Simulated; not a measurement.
An input meant for [ReH9]2- (ReH₉²⁻) (charge -2, singlet; with a point charge).

```yaml
crystal:
  periodic: [false, false, false]
  atoms:
    - {symbol: Re, position_ang: [0.000792, -0.000009, 0.000008]}
    - {symbol: H, position_ang: [1.918918, 3.187624, 0.007465]}
    - {symbol: H, position_ang: [-3.713262, 0.034053, -0.010960]}
    - {symbol: H, position_ang: [1.859941, -3.222402, 0.003650]}
    - {symbol: H, position_ang: [2.642148, -0.025913, 2.733137]}
    - {symbol: H, position_ang: [2.658240, -0.022806, -2.717502]}
    - {symbol: H, position_ang: [-1.328244, 2.343468, 2.685316]}
    - {symbol: H, position_ang: [-1.312353, 2.346560, -2.690418]}
    - {symbol: H, position_ang: [-1.371028, -2.321859, 2.682594]}
    - {symbol: H, position_ang: [-1.355154, -2.318760, -2.693291]}
basis:
  gaussian: {orbitals: def2-TZVPD, point_charges: [{charge: -1.00, position_ang: [4.141, 0.033, -0.428]}]}
total_charge: -2
hamiltonian: {xc: {name: PBE0}}
scf: {omitted_lower_state_checks: [starts]}
```

```sh
$ dft run in.yaml --threads 4 --pin off --events-out ev --progress --plain --max-ram 3916MiB
```

It prints (some lines left out):

```
Functional definition: PBE0
881 factors; their error is unknown
mean field evaluation 1: about -2078.2532 eV, gradient 9.2e1 eV
mean field evaluation 2: about -1441.2060 eV, gradient 4.1e2 eV
mean field evaluation 4: about -1506.5413 eV, gradient 4.0e2 eV
mean field evaluation 8: about -2234.7568 eV, gradient 5.3e0 eV
mean field evaluation 16: about -2235.8896 eV, gradient 1.5e-1 eV
mean field evaluation 32: about -2235.8907 eV, gradient 7.8e-6 eV
mean field -2235.89069246 eV, -82.1674674067 hartree, gradient 7.8e-6 eV, S^2 0.000000; 0 other end points of the search recorded, 0 dependent functions left out
reference -2235.89075587 eV, -82.1674697369 hartree; 13, 13 occupied and 111, 111 virtual orbitals, 881 factors
Total energy: -2235.89075587 eV, -82.1674697369 hartree
Checks for a lower state left out: starts
```

Q: Something in this input is off. What?

A: The geometry is stretched to more than twice its size. The calculation finished and met its thresholds. The result belongs to that input, not to the species as meant.

Timing: the run behind this (10 atoms in its input) took 3.6 s on 4 threads of Arm Neoverse V1. The host was shared with other jobs. The program was a development build.
